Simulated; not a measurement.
The fermium ion Fm80+, configuration [Ar] 3d2 (the NIST ground configuration).

Calculated with a radial shooting solver on a logarithmic mesh with Libxc functionals: Dirac Kohn-Sham, PBE, spin-unpolarised, spherical densities, finite nucleus; open shells are shared between the two j in proportion to 2j + 1; Fermi nuclear charge, rms radius 5.89 fm (estimated from 0.836 A^(1/3) + 0.57 fm).

Energy parts (eV):
total: -732568.49
kinetic: 993580.11
electron-nucleus: -1788365.08
Hartree: 70200.43
exchange-correlation: -7983.95

Orbitals (lengths in bohr, moments of r in powers of bohr):
orbital  occ.  eigenvalue (eV)       <r^4>  small-component weight
1s1/2       2        -149262.5   1.241e-07                1.55e-01
2s1/2       2        -34361.47  0.00001559                3.76e-02
2p1/2       2        -33565.49   8.600e-06                3.78e-02
2p3/2       4        -27644.54  0.00001868                3.09e-02
3s1/2       2        -13290.71   0.0004646                1.43e-02
3p1/2       2        -12974.04   0.0003764                1.43e-02
3p3/2       4        -11410.13   0.0006285                1.24e-02
3d3/2     0.8        -10991.26   0.0003599                1.21e-02
3d5/2     1.2        -10672.65   0.0004144                1.17e-02
4s1/2       0        -6899.265    0.005592                7.21e-03
4p1/2       0        -6760.824    0.005127                7.15e-03
4p3/2       0        -6159.452    0.007449                6.47e-03

The highest occupied level is 3d5/2 at -10672.6 eV. The density falls to 0.001 e/bohr^3 at r = 0.43 bohr. Summed over all electrons, <r^2> = 0.2005 bohr^2, which gives a Langevin (diamagnetic) susceptibility term of -0.159 x 10^-6 cm^3/mol. The electron density at the nucleus is 1.207e+07 e/bohr^3.

The calculation behind this took 0.06 s (wall time) on one thread (processor not recorded).
